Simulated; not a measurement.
The nuclear charge of neutral francium is varied continuously with 87 electrons held in [Rn] 7s1. Method: scalar-relativistic Kohn-Sham, PBEsol, spin-unpolarised, spherical densities, point nucleus; computed with a radial shooting solver on a logarithmic mesh with Libxc functionals. By the Hellmann-Feynman theorem dE/dZ = E(electron-nucleus)/Z, the electronic potential at the nucleus. The scalar-relativistic energy here is not variational (the density holds large components alone), so the two differ by a part that grows with Z.

Z      E (hartree)  E(electron-nucleus)/Z (hartree)  HOMO  e(HOMO) (eV)  <r> HOMO (bohr)
86.75  -24075.6876                         -697.293    7s        -1.092            6.115
87     -24252.4207                         -700.567    7s        -2.170            5.486
87.25  -24429.9971                         -703.846    7s        -3.392            5.059
87.5   -24608.4185                         -707.132    7s        -4.733            4.739
87.75  -24787.6870                         -710.425    7s        -6.176            4.485
88     -24967.8047                         -713.726    7s        -7.713            4.275

The central difference of E at Z = 87 is -708.619 hartree, to compare with the third column; the second derivative is -13.5 hartree.

Run times: 6 timed runs behind this took 0.23 to 0.24 s of wall time each (median 0.23 s), on one thread (processor not recorded).
